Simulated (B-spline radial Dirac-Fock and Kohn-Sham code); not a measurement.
## Widths and yields of inner-shell holes in Th⁺

System: the Th⁺ ion, [Rn] 6d1 7s2.

Model: independent-particle radiative and Coulomb Auger rates from relativistic LDA hole-state orbitals, with Dirac-Fock energies. Program: a radial B-spline solver.

Partial widths are in eV. Coster-Kronig decay leaves a hole in the same principal shell; its rates are the weakest part of the model, often 1.5 to 2.5 times too large and more for N holes. Holes without an open Auger channel, or with an unreliable SCF state, are not listed.

```
      hole  radiative  Auger  Coster-Kronig  total  fluorescence yield  lifetime (fs)
    K (1s)       83.2   1.98              0   85.1               0.977        0.00773
   L1 (2s)       2.20   2.21           11.2   15.6               0.141         0.0421
L2 (2p1/2)       3.79   3.09          0.842   7.73               0.491         0.0852
L3 (2p3/2)       3.23   4.48              0   7.70               0.419         0.0854
   M1 (3s)      0.101   1.58           17.7   19.4             0.00519         0.0339
M2 (3p1/2)      0.110   1.69           12.7   14.5             0.00761         0.0454
M3 (3p3/2)      0.122   2.31           8.00   10.4              0.0117         0.0631
M4 (3d3/2)      0.153   3.12          0.221   3.50              0.0438          0.188
M5 (3d5/2)      0.143   3.33              0   3.47              0.0410          0.189
   N1 (4s)    0.00550  0.394           13.8   14.2            0.000387         0.0463
N2 (4p1/2)    0.00706  0.424           12.9   13.4            0.000528         0.0492
N3 (4p3/2)    0.00504  0.476           9.09   9.57            0.000526         0.0688
N4 (4d3/2)    0.00352  0.586           5.45   6.04            0.000584          0.109
N5 (4d5/2)    0.00275  0.670           5.84   6.51            0.000422          0.101
N6 (4f5/2)   9.55e-05  0.115              0  0.115            0.000827           5.70
N7 (4f7/2)   8.72e-05  0.128              0  0.128            0.000681           5.13
```

Values without a named source are computed, but for edge energies of neutral atoms, which are taken from tables.
